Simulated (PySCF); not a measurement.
V(III): trigonal bipyramidal complexes compared

All values are computed with PySCF: state-averaged CASSCF of the d shell with SC-NEVPT2, spin-free X2C, triple-zeta basis on the metal and double-zeta on the ligands, mean-field spin-orbit coupling; DFT geometries.

| complex | point group | M–L / Å | L–M–L / ° (cis) | solvent |
| --- | --- | --- | --- | --- |
| [V(CN)5]2- | C3v | 2.07–2.12 | 84–119 | water |
| [VF5]2- | D3h | 1.85–1.97 | 90–120 | water |
| [VCl5]2- | C3v | 2.28–2.45 | 88–120 | water |
| [V(NH3)5]3+ | C1 | 2.05–2.13 | 84–121 | water |

**Question.** What are the ground states and moments?

**Answer.** 
```
    complex  shell       ground state (NEVPT2)  total orbital splitting (CASSCF fit) / cm⁻¹  μeff(300 K) / μB
 [V(CN)5]2-     d2                         3A2                                        24456              2.81
    [VF5]2-     d2                        3A2'                                        15166              2.80
   [VCl5]2-     d2                         3A2                                        11625              2.80
[V(NH3)5]3+     d2  a 2S+1 = 3 state (97 % 3F)                                        19366              2.81
```

In [V(CN)5]2- the metal orbitals mix much with the ligands', for which an active space of the metal shell alone is small.

Timing: 4 timed runs behind this (inputs of 6 to 21 atoms) took 6.5 to 28 s of wall time each, on one thread of Arm Neoverse V1 or Intel Xeon 6975P-C. The hosts were shared with other jobs.
